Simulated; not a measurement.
Q: Coherent X-ray form factor from a spherical all-electron density. Calculated with a radial shooting solver on a logarithmic mesh with Libxc functionals: scalar-relativistic Kohn-Sham, LDA (Slater exchange, Perdew-Wang correlation), spin-unpolarised, spherical densities, finite nucleus; Fermi nuclear charge, rms radius of each element as measured or else 0.836 A^(1/3) + 0.57 fm.

| sin(theta)/lambda (1/angstrom) | f0 (electrons) |
|---|---|
| 0.05 | 92.501 |
| 0.1 | 91.044 |
| 0.15 | 88.740 |
| 0.2 | 85.756 |
| 0.25 | 82.290 |
| 0.3 | 78.543 |
| 0.4 | 70.906 |
| 0.5 | 63.866 |
| 0.6 | 57.824 |
| 0.8 | 48.474 |
| 1 | 41.552 |
| 1.25 | 34.960 |
| 1.5 | 29.846 |
| 2 | 22.105 |

The species is in the configuration that NIST lists as its ground one. Which atom or ion scatters so?

A: The dubnium ion Db12+, [Rn] 5f7. Extrapolating in s^2 from the first two rows gives f0(0) = 93.0, near the electron count 93; among species with that count, the fall with angle is slower the higher Z, and the table is that of Z = 105; from so few rows the species is fixed only to a neighbour or two.

Run time: the run behind this needed 0.16 s (wall time) on one thread (processor not recorded).
